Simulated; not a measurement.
The same group exchange along the group Li, Na, K.

Isolated molecules relaxed with PBE0-D4/def2-TZVP; ΔE leaves out vibrations. CCSD(T)/CBS adds triple-zeta CCSD(T) − MP2 to the extrapolated MP2 energy (def2 sets, frozen cores). DFT in def2-TZVPP. For K, Li, Na outer-core shells are correlated without core-valence functions, which leaves a few kJ/mol of doubt a bond. Scalar relativity is left out up to krypton.

```json
{"reaction": "`[Li][S]C` + `CC(C)(C)F` → `[Li][F]` + `CSC(C)(C)C`", "ωB97X-V (eV)": "-0.82", "B2PLYP (eV)": "-0.83", "PBE-D4 (eV)": "-0.91", "CCSD(T)/CBS(def2) (eV)": "-0.93"}
{"reaction": "`C[S][Na]` + `CC(C)(C)F` → `[F][Na]` + `CSC(C)(C)C`", "ωB97X-V (eV)": "-0.41", "B2PLYP (eV)": "-0.37", "PBE-D4 (eV)": "-0.42", "CCSD(T)/CBS(def2) (eV)": "-0.51"}
{"reaction": "`C[S][K]` + `CC(C)(C)F` → `[F][K]` + `CSC(C)(C)C`", "ωB97X-V (eV)": "-0.48", "B2PLYP (eV)": "-0.44", "PBE-D4 (eV)": "-0.56", "CCSD(T)/CBS(def2) (eV)": "-0.59"}
```

Largest T1 diagnostic: 0.013, for `[Li][F]`.

Wall times of runs on species here: PBE0-D4/def2-TZVP vibrational analysis (7 runs), 3.3 s to 2.7 min each. They ran on 2 to 4 threads of AMD EPYC 7B13 or AMD EPYC 7R13 (where recorded). Some shared hosts; development build.
